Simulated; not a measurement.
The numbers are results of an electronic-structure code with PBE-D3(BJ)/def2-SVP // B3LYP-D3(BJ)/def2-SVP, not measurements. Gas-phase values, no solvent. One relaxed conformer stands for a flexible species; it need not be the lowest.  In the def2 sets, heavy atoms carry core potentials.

Reference species: adamantane-like cage (HSn)3(methylSn)O6 (neutral, multiplicity 1).

The HOMO comes out as -6.33 eV and the HOMO–LUMO gap comes out as 3.76 eV.

Changed species: adamantane-like cage (HSn)3(allylSn)O6 (Y = allyl; the reference has Y = methyl).

**Question.** Give the shifts of the HOMO and HOMO–LUMO gap.

**Answer.** the HOMO rises by 0.11 eV, to -6.22 eV; the HOMO–LUMO gap falls by 0.18 eV, to 3.58 eV.
